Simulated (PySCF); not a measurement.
The PySCF input:
```python
from pyscf import gto, scf

mol = gto.Mole()
mol.atom = '''
    O     1.38862697   -0.50655432    0.02194566
    C     0.63163470    0.66843375   -0.19835464
    C    -0.80964679    0.23574802   -0.47099206
    O    -1.37630039   -0.40343259    0.64080028
    H     2.30215418   -0.26736004    0.20373679
    H     0.65745438    1.31370296    0.68995200
    H     1.01699273    1.22851647   -1.06037086
    H    -1.42832720    1.11028504   -0.68117583
    H    -0.81625899   -0.43066573   -1.34505395
    H    -0.76255508   -1.09967399    0.90702455
'''
mol.basis = '6-31g**'
mol.verbose = 4
mol.build()

mf = scf.RHF(mol)
mf.kernel()
mf.analyze()
```

Question: What does this run give for the total energy, nuclear repulsion energy, HOMO-LUMO gap, dipole moment, HOMO energy?

Answer: 
```yaml
total_energy: -228.9422 Eh
nuclear_repulsion_energy: 133.3797 Eh
HOMO-LUMO gap: 17.51 eV
dipole_moment: 2.80 D
HOMO energy: -11.70 eV
```
